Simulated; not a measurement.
Reaction (formal exchange of groups at the Si–N bond): `BN(C)[SiH2]C` + `O=CO` → `C[SiH2]C(=O)O` + `BNC`

Calculated with an electronic-structure code (gas phase, PBE0-D4/def2-TZVP geometries, no zero-point term in ΔE). CBS: MP2 limit from def2 TZ/QZ plus the TZ coupled-cluster correction, frozen cores. This one scheme is used for every species. Functionals use def2-TZVPP. One conformer a species, not always the lowest.

`BN(C)[SiH2]C`:

Cartesian coordinates in Å:
```
B -1.687 -1.184 0.398
N -0.731 -0.382 -0.225
C -1.112 0.715 -1.107
Si 0.993 -0.627 0.009
C 1.767 0.812 0.909
H -2.852 -0.970 0.205
H -1.328 -2.072 1.117
H -0.784 1.680 -0.709
H -2.197 0.742 -1.215
H -0.667 0.595 -2.100
H 1.177 -1.888 0.763
H 1.618 -0.746 -1.339
H 2.839 0.643 1.036
H 1.323 0.935 1.900
H 1.641 1.747 0.358
```

`O=CO`:

Z-matrix (Å, degrees):
```
C
O 1 1.194
O 1 1.335 2 125.1
H 1 1.099 2 125.1 3 -180.0
H 3 0.969 1 107.3 2 0.0
```

`C[SiH2]C(=O)O`:

Cartesian coordinates in Å:
```
C 1.628 -0.067 -0.652
Si -0.007 0.741 -0.295
C -1.089 -0.530 0.665
O -0.727 -1.642 0.952
O -2.308 -0.066 0.996
H 1.482 -0.970 -1.248
H 2.120 -0.355 0.279
H 2.287 0.610 -1.200
H 0.126 1.949 0.561
H -0.746 1.109 -1.531
H -2.766 -0.778 1.471
```

`BNC`:

Z-matrix (Å, degrees):
```
C
N 1 1.444
H 1 1.090 2 109.0
H 1 1.094 2 111.6 3 119.5
H 1 1.094 2 111.6 3 -119.5
B 2 1.383 1 126.9 3 0.1
H 2 1.008 1 113.9 3 -179.9
H 6 1.197 2 118.8 1 180.0
H 6 1.199 2 118.9 1 -0.0
```

CCSD(T)/CBS gives +49.4 kJ/mol.

Another level gave +38.0 kJ/mol. Which?
A. CAM-B3LYP-D4/def2-TZVPP
B. LDA (SPW92)/def2-TZVPP
C. HF/def2-TZVPP
D. PBE/def2-TZVPP

B. LDA (SPW92) 38.0, CAM-B3LYP-D4 46.1, HF/def2-TZVPP 52.5, PBE 33.0 kJ/mol.

Largest T1 diagnostic among the species: 0.016.

From r2SCAN to r2SCAN0 (25 % exact exchange), in def2-TZVPP and without D4, ΔE moves by +4.1 kJ/mol. Leaving LDA and LC-ωPBE aside and taking each functional with its dispersion term where it has one, the values, not all of them listed here, spread over 14.5 kJ/mol, from PBE-D4 to BHLYP-D4. LDA lies +5.0 kJ/mol from PBE without D4. At CCSD(T), def2-SVP lies −3.2 kJ/mol from the extrapolated value and def2-TZVPP +1.8 kJ/mol.

CCSD(T)/CBS has its own doubt, a few kJ/mol and more with outer-core shells, so smaller differences from it don't rank the levels.

Wall-clock times of runs on species here (5 to 15 atoms): PBE-D4/def2-TZVPP single point (4 runs), 0.9 to 2.8 s each; PBE0-D4/def2-TZVPP single point (4 runs), 0.85 to 3.3 s each; CAM-B3LYP-D4/def2-TZVPP single point (4 runs), 0.9 to 3.7 s each; B3LYP-D4/def2-TZVPP single point (4 runs), 1.1 to 6 s each; PBE0-D4/def2-TZVP relaxation (4 runs), 4.7 to 26 s each; PBE0-D4/def2-TZVP vibrational analysis (4 runs), 28 s to 3.4 min each. They ran on 2 to 4 threads of various AMD EPYC and Arm Neoverse processors. The hosts were shared, and the program was a development build.
